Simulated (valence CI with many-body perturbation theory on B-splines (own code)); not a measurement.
The numbers below are computed, except where a source is named.
Energy levels of Bk LXXXIV

Level of theory: configuration interaction combined with many-body perturbation theory (CI+MBPT): four valence electrons over a frozen Dirac-Fock core [Ne], radial functions for each j: 11 s, 11 p, 10 d, 8 f, 5 g, 2 h, with the one-electron correlation potential Σ1 (screened to all orders), the two-electron term Σ2, the three-electron term Σ3, Breit, model QED; selected single and double excitations, second order for the rest, scaled by the run's own slope (own B-spline code, finite nucleus).

No measured spectrum was set against this ion. As an estimate, large intervals hold to a few tenths of a per cent, small ones and those within an open d or f shell to about a per cent. Among the levels kept, up to 590 cm⁻¹ of a level comes from second order outside the variational space, and about a tenth of that is noise between levels of different J, which matters for small intervals.

Levels 91 to 135 of 165, with energies above the lowest level, (3s^2 3p1/2^2) J=0. "Leading %" is the weight of the configuration and term that name the level; weights of strongly mixed levels are sums over their largest components and can fall short. In the jj column 3d3/2^4 stands for four electrons in 3d with j = 3/2.

| No. | Configuration | Term | J | E (eV) | Leading % | Second component | Leading jj | g |
| --- | --- | --- | --- | --- | --- | --- | --- | --- |
| 91 | 3s.3p.3d2 | 3D° | 1 | 3943.1 | 51 | 12 % 3s.3p.3d2 3P° | 3s 3p1/2 3d3/2 3d5/2 (98 %) | 0.996 |
| 92 | 3s.3p.3d2 | 3P° | 0 | 3947.7 | 49 | 26 % 3s.3p.3d2 5D° | 3s 3p1/2 3d3/2 3d5/2 (98 %) |  |
| 93 | 3p2.3d2 | 3P | 0 | 3950.9 | 59 | 24 % 3p2.3d2 5D | 3p1/2^2 3d3/2^2 (99 %) |  |
| 94 | 3s.3p.3d2 | 5D° | 3 | 3962.3 | 20 | 9 % 3s.3p.3d2 5F° | 3s 3p1/2 3d3/2 3d5/2 (82 %) | 1.207 |
| 95 | 3s2.3d2 | 3F | 4 | 3963.2 | 75 | 23 % 3s2.3d2 1G | 3s^2 3d5/2^2 (98 %) | 1.170 |
| 96 | 3s.3p.3d2 | 3P° | 2 | 3963.5 | 22 | 17 % 3s.3p.3d2 5D° | 3s 3p1/2 3d3/2 3d5/2 (99 %) | 1.308 |
| 97 | 3s.3p.3d2 | 3F° | 4 | 3971.7 | 43 | 15 % 3s.3p.3d2 5D° | 3s 3p1/2 3d3/2 3d5/2 (85 %) | 1.208 |
| 98 | 3s2.3d2 | 1D | 2 | 3977.8 | 47 | 45 % 3s2.3d2 3P | 3s^2 3d5/2^2 (98 %) | 1.185 |
| 99 | 3s.3p.3d2 | 3D° | 2 | 3987.0 | 21 | 13 % 3s.3p.3d2 3F° | 3s 3p1/2 3d3/2 3d5/2 (85 %) | 1.168 |
| 100 | 3s.3p.3d2 | 3G° | 3 | 3987.8 | 25 | 17 % 3s.3p.3d2 1F° | 3s 3p1/2 3d3/2 3d5/2 (86 %) | 1.019 |
| 101 | 3s.3p.3d2 | 1P° | 1 | 4003.5 | 13 | 11 % 3s.3p.3d2 3D° | 3s 3p1/2 3d3/2 3d5/2 (75 %) | 1.094 |
| 102 | 3s2.3d2 | 1S | 0 | 4015.5 | 63 | 35 % 3s2.3d2 3P | 3s^2 3d5/2^2 (98 %) |  |
| 103 | 3s.3p.3d2 | 5D° | 4 | 4192.9 | 34 | 19 % 3s.3p.3d2 5F° | 3s 3p1/2 3d5/2^2 (99 %) | 1.287 |
| 104 | 3p2.3d2 | 3F | 3 | 4212.4 | 34 | 20 % 3p2.3d2 5G | 3p1/2^2 3d3/2 3d5/2 (99 %) | 1.060 |
| 105 | 3s.3p.3d2 | 3D° | 2 | 4213.7 | 25 | 18 % 3s.3p.3d2 3P° | 3s 3p1/2 3d5/2^2 (100 %) | 1.340 |
| 106 | 3s.3p.3d2 | 3G° | 5 | 4216.6 | 40 | 21 % 3s.3p.3d2 5G° | 3s 3p1/2 3d5/2^2 (99 %) | 1.195 |
| 107 | 3p2.3d2 | 3P | 2 | 4228.3 | 23 | 9 % 3p2.3d2 5P | 3p1/2^2 3d3/2 3d5/2 (99 %) | 1.150 |
| 108 | 3p2.3d2 | 1G | 4 | 4233.3 | 27 | 21 % 3p2.3d2 3H | 3p1/2^2 3d3/2 3d5/2 (99 %) | 1.034 |
| 109 | 3s.3p.3d2 | 3D° | 3 | 4236.2 | 30 | 22 % 3s.3p.3d2 3F° | 3s 3p1/2 3d5/2^2 (100 %) | 1.210 |
| 110 | 3p2.3d2 | 3P | 1 | 4237.1 | 38 | 30 % 3p2.3d2 5D | 3p1/2^2 3d3/2 3d5/2 (99 %) | 1.485 |
| 111 | 3s.3p.3d2 | 3G° | 4 | 4239.6 | 29 | 18 % 3s.3p.3d2 1G° | 3s 3p1/2 3d5/2^2 (99 %) | 1.055 |
| 112 | 3s.3p.3d2 | 3D° | 3 | 4242.8 | 36 | 16 % 3s.3p.3d2 3F° | 3s 3p1/2 3d5/2^2 (97 %) | 1.142 |
| 113 | 3s.3p.3d2 | 3F° | 2 | 4249.8 | 26 | 24 % 3s.3p.3d2 1D° | 3s 3p1/2 3d5/2^2 (98 %) | 1.048 |
| 114 | 3s.3p.3d2 | 3P° | 1 | 4251.3 | 30 | 22 % 3s.3p.3d2 3D° | 3s 3p1/2 3d5/2^2 (98 %) | 1.160 |
| 115 | 3s.3p.3d2 | 3P° | 0 | 4254.6 | 75 | 19 % 3s.3p.3d2 5D° | 3s 3p1/2 3d5/2^2 (99 %) |  |
| 116 | 3s.3p.3d2 | 3P° | 1 | 4280.0 | 48 | 19 % 3s.3p.3d2 1P° | 3s 3p1/2 3d5/2^2 (98 %) | 1.283 |
| 117 | 3s.3p3 | 3P° | 2 | 4380.1 | 50 | 20 % 3s.3p3 5S° | 3s 3p3/2^3 (99 %) | 1.456 |
| 118 | 3s.3p3 | 1P° | 1 | 4430.6 | 35 | 26 % 3s.3p3 3D° | 3s 3p3/2^3 (99 %) | 1.159 |
| 119 | 3p2.3d2 | 3F | 4 | 4523.4 | 34 | 13 % 3p2.3d2 5D | 3p1/2^2 3d5/2^2 (99 %) | 1.171 |
| 120 | 3p2.3d2 | 3P | 2 | 4538.4 | 23 | 16 % 3p2.3d2 3F | 3p1/2^2 3d5/2^2 (99 %) | 1.185 |
| 121 | 3p2.3d2 | 3P | 0 | 4575.6 | 62 | 20 % 3p2.3d2 1S | 3p1/2^2 3d5/2^2 (99 %) |  |
| 122 | 3p4 | 1D | 2 | 4656.5 | 23 | 15 % 3s.3p2.3d 5P | 3s 3p3/2^2 3d3/2 (66 %) | 1.272 |
| 123 | 3p4 | 3P | 1 | 4668.8 | 40 | 26 % 3s.3p2.3d 5P | 3s 3p3/2^2 3d3/2 (59 %) | 1.710 |
| 124 | 3s.3p2.3d | 3F | 3 | 4681.8 | 25 | 24 % 3s.3p2.3d 5D | 3s 3p3/2^2 3d3/2 (99 %) | 1.258 |
| 125 | 3p4 | 3P | 1 | 4684.3 | 40 | 17 % 3s.3p2.3d 5P | 3s 3p3/2^2 3d3/2 (60 %) | 1.470 |
| 126 | 3s.3p2.3d | 3F | 4 | 4689.1 | 43 | 22 % 3s.3p2.3d 5F | 3s 3p3/2^2 3d3/2 (99 %) | 1.194 |
| 127 | 3p4 | 1D | 2 | 4691.3 | 25 | 16 % 3s.3p2.3d 5D | 3s 3p3/2^2 3d3/2 (61 %) | 1.191 |
| 128 | 3s.3p2.3d | 3D | 1 | 4728.0 | 60 | 14 % 3s.3p2.3d 5F | 3s 3p3/2^2 3d3/2 (95 %) | 0.623 |
| 129 | 3s.3p2.3d | 3D | 2 | 4746.2 | 48 | 25 % 3s.3p2.3d 1D | 3s 3p3/2^2 3d3/2 (97 %) | 1.093 |
| 130 | 3s.3p2.3d | 3F | 3 | 4746.7 | 32 | 30 % 3s.3p2.3d 1F | 3s 3p3/2^2 3d3/2 (99 %) | 0.986 |
| 131 | 3s.3p2.3d | 3P | 0 | 4748.2 | 80 | 10 % 3s.3p2.3d 5D | 3s 3p3/2^2 3d3/2 (98 %) |  |
| 132 | 3s.3p2.3d | 3D | 1 | 4762.3 | 46 | 18 % 3s.3p2.3d 3P | 3s 3p3/2^2 3d3/2 (85 %) | 1.027 |
| 133 | 3s.3p2.3d | 3F | 2 | 4769.6 | 25 | 19 % 3s.3p2.3d 3D | 3s 3p3/2^2 3d3/2 (74 %) | 1.038 |
| 134 | 3s.3p2.3d | 5F | 5 | 4929.4 | 64 | 36 % 3s.3p2.3d 3G | 3s 3p3/2^2 3d5/2 (100 %) | 1.304 |
| 135 | 3s.3p2.3d | 3F | 4 | 4934.4 | 50 | 36 % 3s.3p2.3d 5D | 3s 3p3/2^2 3d5/2 (100 %) | 1.309 |

The run behind this took 1.7 min of wall time on one thread of Arm Neoverse V2. The host was shared with other jobs, which can slow a run.
